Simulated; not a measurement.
Og, configuration [Rn] 5f14 6d9.5 7s2 7p6 7d0.5 (fractional occupations, a model configuration). Calculated with a radial shooting solver on a logarithmic mesh with Libxc functionals: scalar-relativistic Kohn-Sham, PBEsol, spin-polarised, spherical densities, point nucleus; open shells are filled with parallel spins first (spin-orbit coupling, left out, can overturn this in heavy ions).

Normalised radial functions P(r) = r R(r), r in bohr:

r	6d up	7p down	7d up
0.000883	0.0000	0.0025	0.0000
0.001061	0.0001	0.0033	0.0000
0.001276	0.0001	0.0044	0.0000
0.001521	0.0001	0.0057	0.0000
0.001829	0.0002	0.0074	0.0000
0.002198	0.0004	0.0096	0.0000
0.002642	0.0006	0.0125	0.0000
0.00315	0.0009	0.0160	0.0001
0.003787	0.0014	0.0206	0.0001
0.004552	0.0023	0.0263	0.0002
0.005471	0.0036	0.0334	0.0003
0.006524	0.0056	0.0414	0.0004
0.007842	0.0087	0.0512	0.0006
0.009427	0.0135	0.0621	0.0010
0.01133	0.0208	0.0736	0.0015
0.01351	0.0311	0.0841	0.0022
0.01624	0.0465	0.0930	0.0033
0.01952	0.0681	0.0971	0.0048
0.02347	0.0974	0.0934	0.0069
0.02821	0.1350	0.0785	0.0096
0.03363	0.1777	0.0516	0.0126
0.04043	0.2255	0.0099	0.0160
0.0486	0.2680	-0.0413	0.0190
0.05841	0.2913	-0.0918	0.0207
0.06965	0.2788	-0.1243	0.0198
0.08372	0.2124	-0.1243	0.0150
0.1006	0.0838	-0.0777	0.0059
0.121	-0.0925	0.0106	-0.0067
0.1442	-0.2644	0.1066	-0.0189
0.1734	-0.3789	0.1709	-0.0269
0.2084	-0.3559	0.1518	-0.0251
0.2505	-0.1647	0.0381	-0.0112
0.2987	0.1305	-0.1151	0.0099
0.3591	0.4302	-0.2305	0.0309
0.4316	0.5620	-0.2135	0.0394
0.5188	0.4237	-0.0484	0.0280
0.6186	0.0610	0.1732	0.0008
0.7436	-0.4213	0.3418	-0.0336
0.8939	-0.8290	0.3401	-0.0592
1.074	-1.0307	0.1490	-0.0642
1.291	-0.9997	-0.1576	-0.0453
1.54	-0.8135	-0.4503	-0.0091
1.851	-0.5574	-0.6603	0.0390
2.225	-0.3255	-0.7286	0.0883
2.675	-0.1612	-0.6672	0.1323
3.189	-0.0696	-0.5302	0.1657
3.834	-0.0236	-0.3601	0.1902
4.608	-0.0063	-0.2099	0.2059
5.539	-0.0013	-0.1043	0.2172
6.605	-0.0002	-0.0449	0.2260
7.939	0.0000	-0.0154	0.2442
9.543	0.0000	-0.0042	0.2691
11.47	0.0000	-0.0008	0.2822
13.68	0.0000	-0.0001	0.2672
16.44	0.0000	0.0000	0.2104
19.76	0.0000	0.0000	0.1419
23.75	0.0000	0.0000	0.0826
28.33	0.0000	0.0000	0.0410
34.05	0.0000	0.0000	0.0155
40.93	0.0000	0.0000	0.0045

6d up: eigenvalue -40.673 eV, 3 radial nodes at r = 0.110, 0.278, 0.634 bohr, <r> = 1.29 bohr, 90 % of the charge inside 1.87 bohr. 7p down: eigenvalue -9.896 eV, 5 radial nodes at r = 0.0420, 0.119, 0.262, 0.540, 1.18 bohr, <r> = 2.58 bohr, 90 % of the charge inside 3.77 bohr. 7d up: eigenvalue -0.450 eV, 4 radial nodes at r = 0.110, 0.276, 0.621, 1.60 bohr, <r> = 11.8 bohr, 90 % of the charge inside 18.6 bohr.

Run time: the run behind this needed 0.7 s of wall time on one thread of Arm Neoverse N1. The host was shared, so the time is rough.
